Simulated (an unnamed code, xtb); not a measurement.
Breaking the Mg1–H2 bond in H4MgSi (SMILES [MgH][SiH3]) (multiplicity 1 held, fragments rigid). Energies count from the point at 1.702 Å.
Geometry at that point (charge 0, multiplicity 1):
```xyz
6

Mg    -1.274    -0.699    -0.178
H     -2.755    -1.512    -0.386
Si     0.972     0.533     0.136
H      1.613     0.250     1.452
H      0.838     2.017     0.064
H      1.986     0.169    -0.894
```

R- and RO- levels are restricted; in cc, def2 and unpolarised 6-31G sets they are followed outwards from rest. U- levels take the lowest unrestricted solution at each point, which mixes spins at long bonds. Active spaces are followed from a long bond inwards. Curves can end on different states.

Cores are frozen in the correlated methods.

Run with the unnamed code with Gaussian orbitals; xtb for the GFN methods. Values without a source in brackets are computed. The GFN methods have no spin term and hold the electronic entropy of 300 K.

| level | energy at R = 5.446 Å (kJ/mol) |
|---|---|
| GFN2-xTB | 331.6 |
| R-HF/def2-SVPD | 535.6 |
| U-HF/def2-SVPD | 216.2 |
| R-MP2/def2-SVPD | ? |
| R-CCSD/def2-SVPD | 310.3 |
| U-CCSD/def2-SVPD | 289.6 |
| FIC-NEVPT4(SD) on CASSCF(2,2)/def2-SVPD | 288.0 |
| FIC-MRCISD on CASSCF(2,2)/def2-SVPD | 287.2 |
| FIC-MRCISD+Q on CASSCF(2,2)/def2-SVPD | 290.2 |

At this distance R-CCSD ends too high (310.3 kJ/mol, against 287.2 to 290.2 from the multireference levels), which is a failure of coupled cluster on a closed-shell reference and not the bond's true energy.

Question: Some entries are withheld; supply them.

Answer: 
- R-MP2/def2-SVPD, energy at R = 5.446 Å (kJ/mol): 420.9

Doubts at one or more of the structures used: a restricted determinant that unrestricted orbitals would lower (R-HF/def2-SVPD, R-MP2/def2-SVPD, R-CCSD/def2-SVPD); a spin-contaminated determinant (U-HF/def2-SVPD, U-CCSD/def2-SVPD); other coupled-cluster roots lie near (R-CCSD/def2-SVPD); T1 above 0.05 (R-CCSD/def2-SVPD).
